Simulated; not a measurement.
Problem. Isoelectronic series with 85 electrons, all held in the configuration [Hg] 6p5, which need not be the ground one along the series. All-electron calculation, scalar-relativistic Kohn-Sham, PBE, spin-polarised, spherical densities, finite nucleus; open shells are filled with parallel spins first (spin-orbit coupling, left out, can overturn this in heavy ions); Fermi nuclear charge, rms radius of each element as measured or else 0.836 A^(1/3) + 0.57 fm. Program: a radial shooting solver on a logarithmic mesh with Libxc functionals. Total energies (hartree) and orbital eigenvalues (eV):

ion    E (hartree)    6p down      6p up    6s down
At     -22859.9425    -6.3542    -6.9376   -19.0654
Rn+    -23546.9582   -15.5958   -16.2569   -30.4341
Ra3+   -24961.1417   -38.6297   -39.4174   -57.9639
Ac4+   -25688.4906   -52.0614   -52.9044   -73.7621
Th5+   -26428.8408   -66.6461   -67.5410   -90.7953
Pa6+   -27183.6461   -82.3271   -83.2712  -109.0216
U7+    -27951.3656   -99.0645  -100.0558  -128.3970
Np8+   -28734.3546  -116.8263  -117.8634  -148.9125
Pu9+   -29530.3384  -135.5903  -136.6717  -170.5344
Am10+  -30341.4847  -155.3363  -156.4609  -193.2660
Cm11+  -31167.9629  -176.0491  -177.2161  -217.1008
Bk12+  -32008.8563  -197.7173  -198.9258  -242.0253
Cf13+  -32864.7065  -220.3306  -221.5801  -268.0404
Es14+  -33736.1163  -243.8807  -245.1705  -295.1502
Fm15+  -34622.9387  -268.3612  -269.6908  -323.3535

Estimate the row of Fr2+.

Solution. E (hartree) -24247.4488; 6p down -26.4318; 6p up -27.1596; 6s down -43.4803.

Timing: 16 timed runs behind this took 0.16 to 0.18 s of wall time each (median 0.17 s), on one thread (processor not recorded).
